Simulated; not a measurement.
The numbers below are computed, except where a source is named.
Q: The mean radii <r> (bohr) of the occupied orbitals of an atom or ion are listed with their occupations. Level of theory: Dirac Kohn-Sham, PBE, spin-unpolarised, spherical densities, point nucleus (a radial shooting solver on a logarithmic mesh with Libxc functionals).

| orbital | occ. | <r> |
|---|---|---|
| 1s1/2 | 2 | 0.01257 |
| 2s1/2 | 2 | 0.05192 |
| 2p1/2 | 2 | 0.04174 |
| 2p3/2 | 4 | 0.05269 |
| 3s1/2 | 2 | 0.1354 |
| 3p1/2 | 2 | 0.1269 |
| 3p3/2 | 4 | 0.1464 |
| 3d3/2 | 4 | 0.1258 |
| 3d5/2 | 6 | 0.1314 |
| 4s1/2 | 2 | 0.2913 |
| 4p1/2 | 2 | 0.2886 |
| 4p3/2 | 4 | 0.3251 |
| 4d3/2 | 4 | 0.3184 |
| 4d5/2 | 6 | 0.3288 |
| 4f5/2 | 6 | 0.3098 |
| 4f7/2 | 8 | 0.3147 |
| 5s1/2 | 2 | 0.5630 |
| 5p1/2 | 2 | 0.5738 |
| 5p3/2 | 2 | 0.6289 |

Name the element and its charge. Open shells, if any, fill j = l - 1/2 first.

A: Z = 97, berkelium, charge +31: Bk31+ in [Kr] 4d10 4f14 5s2 5p4. The 1s radius gives Z: for a bare nucleus <r> = (2 gamma + 1)/(2Z) with gamma = sqrt(1 - (Z/c)^2), 0.01244 bohr for Z = 97, and screening makes it slightly larger (0.01257 here). The occupations add up to 66, and the charge is Z minus that.

The run behind this took 0.15 s of wall time on one thread (processor not recorded).
